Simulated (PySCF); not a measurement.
Structure from NMR data

An unknown has the formula C₅H₉FO₂Si₂. Its calculated NMR data are:

¹H NMR (500 MHz, computed): δ 8.10 (s, 1H), 5.48 (m, 1H), 5.36 (m, 1H), 5.32 (m, 1H), 4.45 (m, 1H), 4.33 (m, 1H), 0.25 (m, 3H).

¹³C{¹H} NMR (computed): δ 164.7, 113.7, 97.5, 80.4, -8.6.

Level of theory: GIAO PBE0/pcSseg-1 shieldings, GFN2-xTB geometry, in PySCF 2.14.0 with density-fitted response routines (isolated molecule, non-relativistic Hamiltonian, one computed conformer, rapidly exchanging positions averaged).

Scale: TMS for ¹H, ¹³C (reference shieldings calculated alike).

Which of these isomers gave the spectra?
A. C[SiH2][C@H](F)C#C[SiH2]OC=O
B. COC(=O)[C@@H]([SiH3])C#C[SiH2]F
C. CC(=O)O[Si@H]1[SiH2]C(F)=C1C

Results:

A. 

- Rings plus π bonds: 3 (no ring in the answer).
- 5 carbon signals for 5 carbons: no two carbons are equivalent.
- Carbon types of the structure: 2 × C, 2 × CH, 1 × CH3, leaving 4 H on heteroatoms.
- δC 164.7: carbonyl carbon.
- δC 113.7, 97.5: alkyne carbon.
- δC 80.4: propargylic sp3 CH bonded to F and Si; the inductive effect lowers its shielding.
- δH 5.48: hydrogen on a propargylic sp3 CH bonded to F and Si; its carbon carries F, which withdraws density.
- δH 0.25: hydrogen on a methyl carbon bonded to Si; an electropositive neighbour shields it, as in TMS itself.

The others: COC(=O)[C@@H]([SiH3])C#C[SiH2]F would give 5 signals for carbon-bound and other non-exchanging H, not 7; CC(=O)O[Si@H]1[SiH2]C(F)=C1C would give 5 signals for carbon-bound and other non-exchanging H, not 7.

Splittings by ¹⁹F in the carbon and heteronuclear signals aren't shown, as no couplings were computed. Shifts are as computed. Against solution values, carbons near 30 ppm lie about +3 ppm off and those near 130 ppm about +5 ppm. Of 1309 compounds with measured shifts, 239 miss one by over three times the rms of a fit or turn the order of signals round; such compounds aren't used in these exercises. No couplings were computed; multiplicities are counted from neighbouring protons, with m where these are inequivalent, close in shift, in a saturated or five-membered ring or joined by F or P, and br s for small geminal =CH2 splittings.

Run times: 3 timed runs behind this (PBE0/pcSseg-1 NMR shielding; inputs of 19 atoms) took 59 s to 1.9 min of wall time each, on one thread of Arm Neoverse N1 or Arm Neoverse V1. The hosts were shared with other jobs, which can slow a run.
